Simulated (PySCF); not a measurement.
## Atomic charges by several schemes

Compound: C7H8FPS.
Z-matrix (Å and degrees, PBE0-D3(BJ)/def2-SVP geometry), rows numbered from 1:
```
C 
C   1  1.3428
C   2  1.4477  1  125.67
C   3  1.3656  2  127.73  1  -178.04
C   4  1.4917  3  126.09  2     0.57
C   4  1.4741  3  115.43  2  -179.85
C   6  1.3401  4  114.09  3     0.94
F   7  1.3157  6  126.78  4  -179.51
P   3  1.8268  2  123.23  1     2.62
S   9  1.9378  3  121.96  2   -55.72
H   1  1.0939  2  121.93  3     1.81
H   1  1.0920  2  120.66  3   179.99
H   2  1.0953  1  118.47  3  -179.93
H   5  1.1026  4  110.08  3   120.48
H   5  1.1023  4  110.51  3  -121.84
H   5  1.0962  4  112.85  3    -0.40
H   6  1.0925  4  122.20  3  -178.74
H   9  1.4278  3  102.87  2    77.22
```

Density: PBE0/pcSseg-1 (PySCF); schemes: Mulliken, IAO, Hirshfeld and ESP-fitted. One conformer (not necessarily the lowest) at the PBE0-D3(BJ)/def2-SVP geometry, without solvent, vibrations or thermal averaging.

Give the atomic charges in each scheme.

In e:

```json
{"atom": "C1", "environment": "terminal =CH2 carbon", "Mulliken": "-0.149", "IAO": "-0.300", "Hirshfeld": "-0.093", "ESP-fitted": "-0.316"}
{"atom": "C2", "environment": "alkene CH carbon", "Mulliken": "-0.164", "IAO": "-0.141", "Hirshfeld": "-0.054", "ESP-fitted": "-0.194"}
{"atom": "C3", "environment": "fully substituted alkene carbon", "Mulliken": "-0.421", "IAO": "-0.261", "Hirshfeld": "-0.065", "ESP-fitted": "-0.051"}
{"atom": "C4", "environment": "fully substituted alkene carbon", "Mulliken": "-0.202", "IAO": "+0.039", "Hirshfeld": "+0.022", "ESP-fitted": "+0.288"}
{"atom": "C5", "environment": "allylic carbon", "Mulliken": "-0.127", "IAO": "-0.419", "Hirshfeld": "-0.107", "ESP-fitted": "-0.584"}
{"atom": "C6", "environment": "alkene CH carbon", "Mulliken": "-0.095", "IAO": "-0.205", "Hirshfeld": "-0.068", "ESP-fitted": "-0.378"}
{"atom": "C7", "environment": "vinylic C–F carbon", "Mulliken": "+0.117", "IAO": "+0.077", "Hirshfeld": "+0.043", "ESP-fitted": "+0.231"}
{"atom": "F8", "environment": "vinyl fluorine", "Mulliken": "-0.230", "IAO": "-0.224", "Hirshfeld": "-0.056", "ESP-fitted": "-0.118"}
{"atom": "P9", "environment": "phosphorus bonded to 2 C, S and H", "Mulliken": "+0.567", "IAO": "+0.919", "Hirshfeld": "+0.298", "ESP-fitted": "-0.007"}
{"atom": "S10", "environment": "sulfur bonded to P", "Mulliken": "-0.330", "IAO": "-0.546", "Hirshfeld": "-0.289", "ESP-fitted": "-0.266"}
{"atom": "H11", "environment": "vinylic hydrogen", "Mulliken": "+0.147", "IAO": "+0.154", "Hirshfeld": "+0.034", "ESP-fitted": "+0.170"}
{"atom": "H12", "environment": "vinylic hydrogen", "Mulliken": "+0.126", "IAO": "+0.157", "Hirshfeld": "+0.053", "ESP-fitted": "+0.163"}
{"atom": "H13", "environment": "vinylic hydrogen", "Mulliken": "+0.111", "IAO": "+0.144", "Hirshfeld": "+0.047", "ESP-fitted": "+0.169"}
{"atom": "H14", "environment": "methyl hydrogen", "Mulliken": "+0.147", "IAO": "+0.161", "Hirshfeld": "+0.055", "ESP-fitted": "+0.191"}
{"atom": "H15", "environment": "methyl hydrogen", "Mulliken": "+0.144", "IAO": "+0.158", "Hirshfeld": "+0.053", "ESP-fitted": "+0.170"}
{"atom": "H16", "environment": "methyl hydrogen", "Mulliken": "+0.136", "IAO": "+0.152", "Hirshfeld": "+0.052", "ESP-fitted": "+0.170"}
{"atom": "H17", "environment": "vinylic hydrogen", "Mulliken": "+0.108", "IAO": "+0.168", "Hirshfeld": "+0.064", "ESP-fitted": "+0.221"}
{"atom": "H18", "environment": "P–H hydrogen", "Mulliken": "+0.115", "IAO": "-0.034", "Hirshfeld": "+0.009", "ESP-fitted": "+0.138"}
```

Mean size of the charges over all atoms: IAO 0.237 e, ESP-fitted 0.212 e, Mulliken 0.191 e, Hirshfeld 0.081 e. Each set sums to the total charge, 0, to within 0.001 e. The IAO scheme counts the electrons in orthogonalised intrinsic atomic orbitals, a minimal basis polarised so that it spans the occupied orbitals exactly. The Mulliken scheme gives each basis function's population to the atom it is centred on and halves the overlap population of two atoms between them.

Lowest charge. The schemes don't all agree: Mulliken C3 (-0.421); IAO S10 (-0.546); Hirshfeld S10 (-0.289); ESP-fitted C5 (-0.584).

Highest charge. The schemes don't all agree: Mulliken P9 (+0.567); IAO P9 (+0.919); Hirshfeld P9 (+0.298); ESP-fitted C4 (+0.288).

Sum the charges by element, for elements with more than one atom.

```json
{"element": "C", "atoms": "7", "Mulliken": "-1.041", "IAO": "-1.209", "Hirshfeld": "-0.321", "ESP-fitted": "-1.002"}
{"element": "H", "atoms": "8", "Mulliken": "+1.033", "IAO": "+1.060", "Hirshfeld": "+0.368", "ESP-fitted": "+1.392"}
```

How many electrons does the IAO scheme count on C3?

Z − q = 6 − (-0.261) = 6.261.

How closely do the schemes follow one another over all atoms?

Correlation coefficient and root-mean-square difference: IAO with Hirshfeld 0.97, 0.206 e; Mulliken with IAO 0.89, 0.150 e; Mulliken with Hirshfeld 0.86, 0.142 e; IAO with ESP-fitted 0.61, 0.255 e; Hirshfeld with ESP-fitted 0.59, 0.201 e; Mulliken with ESP-fitted 0.47, 0.245 e.

Run time: the PBE0/pcSseg-1 NMR shielding run behind this (18 atoms in its input) needed 50 s of wall time on one thread of Intel Xeon Platinum 8488C, with a peak memory of 1.1 GiB. The host was shared with other jobs.
